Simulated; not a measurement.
A set of 12 reactions (ligand exchange), with CCSD(T)/CBS values in kJ/mol:

```csv
reaction,ΔE
`O[BH][SbH2]` + `CC(=N)O` → `C/C(O)=[N]\[SbH2]` + `BO`,22.7
`C[CH2][Al]([NH2])[F]` + PH₃ → `[NH2][Al]([F])[PH2]` + `CC`,-58.9
`O[SiH2][SiH](O)S` + `O[Si](F)(Cl)Cl` → `O[SiH2]O[Si](F)(Cl)Cl` + `O[SiH2]S`,-142.6
`O[Si](O)(O)[O][AlH2]` + `C1N[SiH2]1` → `[AlH2][N]1C[SiH2]1` + `O[Si](O)(O)O`,45.5
`N[SiH2][GaH2]` + `N[SiH](S)Cl` → `N[SiH2]S[SiH](N)Cl` + `[GaH3]`,-67.7
`C[O][Sn][OH]` + `CNC` → `C[N](C)[Sn][OH]` + CH₃OH,25.9
`C[O][AlH][GeH3]` + `N[SiH2]S` → `N[SiH2][S][GeH3]` + `C[O][AlH2]`,-20.5
`CO[SiH2][SiH2]Cl` + `C=CCN` → `C=CCN[SiH2]Cl` + `CO[SiH3]`,-81.0
`C[Si](F)(F)[SnH3]` + HI → `C[Si](F)(F)I` + `[SnH4]`,-72.9
`BC[O][AlH][Cl]` + `BN` → `BNB` + `C[O][AlH][Cl]`,-102.9
`Cl[SiH2][SnH3]` + `CC(N)=O` → `CC(=O)N[SiH2]Cl` + `[SnH4]`,-39.7
`O[BH][SbH2]` + `NC=O` → `O=C[NH][SbH2]` + `BO`,4.0
```

Computed with an electronic-structure code on PBE0-D4/def2-TZVP structures; ΔE is electronic, products minus reactants. CCSD(T)/CBS is the MP2 limit (def2-TZVPP, def2-QZVPP) plus CCSD(T) − MP2 in def2-TZVPP, frozen cores. This one scheme is used for every species. Functionals use def2-TZVPP. Elements past krypton have def2 core potentials. For Ga, Ge, I, Sb, Sn outer-core shells are correlated without core-valence functions, which leaves a few kJ/mol of doubt a bond. Scalar relativity is left out up to krypton. One conformer a species, not always the lowest.

Q: Give the mean, mean absolute and largest difference (level minus CCSD(T)/CBS, kJ/mol) for: r2SCAN-D4, B2PLYP, r2SCAN, PBE0, HF/def2-TZVPP, MP2/def2-TZVPP, SCS-MP2/def2-TZVPP, CCSD/def2-TZVPP, CCSD(T)/def2-TZVPP, HF/def2-QZVPP, MP2/def2-QZVPP, SCS-MP2/def2-QZVPP, HF/CBS(def2), MP2/CBS(def2). (Best estimate.)

A: Computed: 
```csv
level,mean,mean absolute,largest
r2SCAN-D4,1.9,3.6,8.2
B2PLYP,0.0,1.8,5.8
r2SCAN,2.5,3.8,8.3
PBE0,7.3,8.6,18.9
HF/def2-TZVPP,-3.6,9.0,-27.7
MP2/def2-TZVPP,-5.7,6.0,-11.2
SCS-MP2/def2-TZVPP,-5.3,5.9,-10.6
CCSD/def2-TZVPP,0.0,2.5,-6.7
CCSD(T)/def2-TZVPP,-0.7,1.6,-7.4
HF/def2-QZVPP,-4.2,9.6,-30.9
MP2/def2-QZVPP,-5.5,5.5,-11.0
SCS-MP2/def2-QZVPP,-5.1,5.7,-11.0
HF/CBS(def2),-4.3,9.7,-31.3
MP2/CBS(def2),-4.9,4.9,-10.8
```

The largest T1 diagnostic in the set is 0.017, for `C[O][Sn][OH]` (customary mark 0.02).

CCSD(T)/CBS is a level of theory with its own doubt, and the functionals carry their triple-zeta basis error, so these figures describe this set and don't rank the functionals.

Wall-clock times of runs on species here (2 to 14 atoms): PBE0-D4/def2-TZVPP single point (45 runs), 0.3 to 17 s each on 2 to 4 threads, plus one NVIDIA H100 GPU for 4 of the runs; MP2/def2-QZVPP single point (34 runs), 3.3 to 70 s each on 2 to 4 threads, plus one NVIDIA H100 GPU for 5 of the runs; CCSD(T)/def2-QZVPP single point (10 runs), 2.6 s to 4.8 min each on 2 threads, plus one NVIDIA H100 GPU for 3 of the runs; PBE0-D4/def2-TZVP vibrational analysis (37 runs), 3.6 s to 7.9 min each on 2 to 4 threads. They ran on various AMD EPYC, Arm Neoverse and Intel Xeon processors (where recorded). Some hosts and some GPUs were shared with other jobs. The program was a development build.
